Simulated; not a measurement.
The numbers below are computed, except where a source is named.
The ytterbium ion Yb4+, 66 electrons, occupied as [Xe] 4f12.

Code: a radial shooting solver on a logarithmic mesh with Libxc functionals. Model: non-relativistic Kohn-Sham, PBEsol, spin-unpolarised, spherical densities, point nucleus; relativity is left out, which matters for an element this heavy.

Energy parts (hartree):
total: -13387.8105
kinetic: 13383.8504
electron-nucleus: -31750.6164
Hartree: 5252.7606
exchange-correlation: -273.8050

Orbitals (lengths in bohr, moments of r in powers of bohr; <r^-3> diverges for s and p1/2; r(max) is where P^2 peaks):
| orbital | occ. | eigenvalue (hartree) | r(max) | <r^4> | <r^-3> |
|---|---|---|---|---|---|
| 1s | 2 | -2087.085 | 0.01436 | 9.908e-07 | - |
| 2s | 2 | -340.2304 | 0.07842 | 0.0001637 | - |
| 2p | 6 | -325.3364 | 0.06094 | 0.0001035 | 11890 |
| 3s | 2 | -77.70141 | 0.2165 | 0.005849 | - |
| 3p | 6 | -70.89784 | 0.2044 | 0.005267 | 2499 |
| 3d | 10 | -58.20762 | 0.1619 | 0.003658 | 435.9 |
| 4s | 2 | -16.46815 | 0.4898 | 0.1408 | - |
| 4p | 6 | -13.69834 | 0.4921 | 0.1579 | 560.7 |
| 4d | 10 | -8.69071 | 0.4919 | 0.2113 | 83.62 |
| 5s | 2 | -3.41779 | 1.136 | 4.517 | - |
| 5p | 6 | -2.63026 | 1.227 | 6.862 | 80.85 |
| 4f | 12 | -2.32383 | 0.4681 | 0.7756 | 14.50 |

The highest occupied level is 4f at -63.235 eV. The electron density at the nucleus is 2.449e+05 e/bohr^3. The density falls to 0.001 e/bohr^3 at r = 2.97 bohr.

The calculation behind this took 0.16 s of wall time on one thread (processor not recorded).
